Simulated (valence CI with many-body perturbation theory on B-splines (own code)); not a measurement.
The numbers below are computed, except where a source is named.
## Assign the levels of Db⁺

Level of theory: valence CI with perturbative core correlation (CI+MBPT): four valence electrons over a frozen Dirac-Fock core [Rn] 5f14, a basis of 9 s, 9 p, 10 d, 8 f, 5 g, 3 h, 1 i functions for each j, with the one-electron correlation potential Σ1 (screened to all orders), the two-electron term Σ2, the three-electron term Σ3, Breit, model QED; selected single and double excitations, second order for the rest, scaled by the run's own slope (own B-spline code, finite nucleus).

For open d shells near neutrality this method errs by about 400 cm⁻¹ on average, and by 1,000 to 3,000 in the worst levels. Among the levels kept, up to 340 cm⁻¹ of a level comes from second order outside the variational space, and about a tenth of that is noise between levels of different J, which matters for small intervals.

```json
{"No.": "1", "J": "2", "Parity": "even", "E (cm⁻¹)": "0.0", "g": "0.743"}
{"No.": "3", "J": "3", "Parity": "even", "E (cm⁻¹)": "7716", "g": "1.083"}
{"No.": "8", "J": "2", "Parity": "even", "E (cm⁻¹)": "12863", "g": "1.026"}
{"No.": "9", "J": "3", "Parity": "even", "E (cm⁻¹)": "15968", "g": "1.245"}
{"No.": "15", "J": "1", "Parity": "even", "E (cm⁻¹)": "23313", "g": "2.320"}
{"No.": "21", "J": "3", "Parity": "even", "E (cm⁻¹)": "27298", "g": "1.532"}
```

Energies count from the lowest level. Strongly mixed levels and levels close to another of their J and parity, and those with J = 0 are left out, so the numbers can have gaps.

Give configuration and LS term of each level.

1: 6d²7s² ³F; 3: 6d²7s² ³F; 8: 6d³7s ⁵F; 9: 6d³7s ⁵F; 15: 6d³7s ⁵P; 21: 6d³7s ⁵P.

Cost: the calculation behind this needed 9.7 min of wall time on one thread of Intel Xeon at 2.3 GHz. The host was shared, so the time is rough.
